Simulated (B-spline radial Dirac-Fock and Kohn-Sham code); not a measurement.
Auger decay of the N4 hole in Bk⁺

System: the Bk⁺ ion, 1s2 2s2 2p6 3s2 3p6 3d10 4s2 4p6 4d10 4f14 5s2 5p6 5d10 5f9 6s2 6p6 7s1.

These are calculated numbers from a radial atomic solver; the model is a relativistic independent-particle model: LDA orbitals of the hole state, radiative multipoles to third order, Auger rates from the Coulomb interaction with a continuum orbital, Dirac-Fock energies. Kinetic energies are configuration averages from the vacuum level; the two-hole energies are estimated from single-hole states.

```
transition  kinetic energy (eV)  width (meV)  share (%)
   N4-N6O1                 7.24          826       12.2
   N4-N7O1                22.16         58.2        0.9
   N4-N5O6                27.14         32.5        0.5
   N4-N5O7                28.81         42.3        0.6
   N4-N6O2                85.12          753       11.1
   N4-N7O2                99.75          112        1.7
   N4-N6O3                164.4          856       12.6
   N4-N7O3                179.4         56.0        0.8
   N4-N6O4                281.2          856       12.6
   N4-N6O5                293.0          890       13.1
   N4-N7O4                295.8          908       13.4
   N4-N7O5                308.1         37.7        0.6
   N4-N6P1                    –          159        2.3
   N4-N6P2                389.5          120        1.8
   N4-O1O4                390.5         79.7        1.2
   N4-N6P3                403.2          116        1.7
   N4-N6O6                417.5         50.6        0.7
   N4-N6O7                419.0         45.8        0.7
   N4-O2O4                469.7         58.1        0.9
   N4-O3O4                545.4          119        1.8
   N4-O4O4                661.0         78.1        1.2
   N4-O4O5                672.4          152        2.2
   N4-O4O6                796.0         50.1        0.7
   N4-O4O7                796.9         68.8        1.0
```

A dash stands for an energy that rests on an unreliable hole state.

Coster-Kronig rates are the weakest part of this model and often come out 1.5 to 2.5 times too large. Channels within a few eV of threshold rest on estimated energies and may be closed in reality. The listed channels hold 96 % of the non-radiative rate. Summed by principal shells, of 6.78 eV in all: NNO 81.7 %, NOO 10.8 %, NNP 6.5 %, NOP 0.8 %.
